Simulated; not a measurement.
Results of a calculation; reference values are marked as such.
Am XIII, 83 electrons, occupied as [Hg] 5f0.5 6p2 7s0.5 (fractional occupations, a model configuration).

Code: a radial shooting solver on a logarithmic mesh with Libxc functionals. Model: scalar-relativistic Kohn-Sham, PBE, spin-polarised, spherical densities, finite nucleus; open shells are filled with parallel spins first (spin-orbit coupling, left out, can overturn this in heavy ions); Fermi nuclear charge, rms radius 5.9048 fm.

Energy parts (eV):
total: -825261.59
kinetic: 982874.64
electron-nucleus: -2082808.82
Hartree: 288059.17
exchange-correlation: -13386.58

Orbitals (lengths in bohr, moments of r in powers of bohr; r(max) is where P^2 peaks):
| orbital | occ. | eigenvalue (eV) | r(max) |
|---|---|---|---|
| 1s up | 1 | -125611.8 | 0.007663 |
| 1s down | 1 | -125611.6 | 0.007663 |
| 2s up | 1 | -23953.24 | 0.04596 |
| 2s down | 1 | -23953.15 | 0.04596 |
| 2p up | 3 | -19722.47 | 0.03962 |
| 2p down | 3 | -19722.34 | 0.03962 |
| 3s up | 1 | -6270.251 | 0.1303 |
| 3s down | 1 | -6270.051 | 0.1303 |
| 3p up | 3 | -5104.204 | 0.1339 |
| 3p down | 3 | -5103.990 | 0.1339 |
| 3d up | 5 | -4138.636 | 0.1096 |
| 3d down | 5 | -4138.448 | 0.1096 |
| 4s up | 1 | -1783.285 | 0.2896 |
| 4s down | 1 | -1783.057 | 0.2896 |
| 4p up | 3 | -1402.299 | 0.3109 |
| 4p down | 3 | -1402.070 | 0.3109 |
| 4d up | 5 | -1035.168 | 0.3135 |
| 4d down | 5 | -1034.916 | 0.3136 |
| 4f up | 7 | -652.8922 | 0.2704 |
| 4f down | 7 | -652.6040 | 0.2704 |
| 5s up | 1 | -559.7003 | 0.5949 |
| 5s down | 1 | -558.9715 | 0.5949 |
| 5p up | 3 | -437.9362 | 0.6603 |
| 5p down | 3 | -437.0922 | 0.6602 |
| 5d up | 5 | -312.5684 | 0.7351 |
| 5d down | 5 | -311.4168 | 0.7345 |
| 5f up | 0.5 | -191.6926 | 0.8662 |
| 5f down | 0 | -189.7700 | 0.8610 |
| 6s up | 1 | -229.6651 | 1.179 |
| 6s down | 1 | -226.5419 | 1.174 |
| 6p up | 2 | -189.9927 | 1.336 |
| 6p down | 0 | -186.6318 | 1.333 |
| 7s up | 0.5 | -125.0450 | 2.119 |
| 7s down | 0 | -122.5115 | 2.115 |

The highest occupied level is 7s up at -125.04 eV. The configuration is held as typed, so some empty levels lie below it. Spin moment in Bohr magnetons: 3. The electron density at the nucleus is 8.755e+06 e/bohr^3 (large components only). The density falls to 0.001 e/bohr^3 at r = 2.99 bohr.

Cost: the calculation behind this needed 0.36 s of wall time on one thread (processor not recorded).
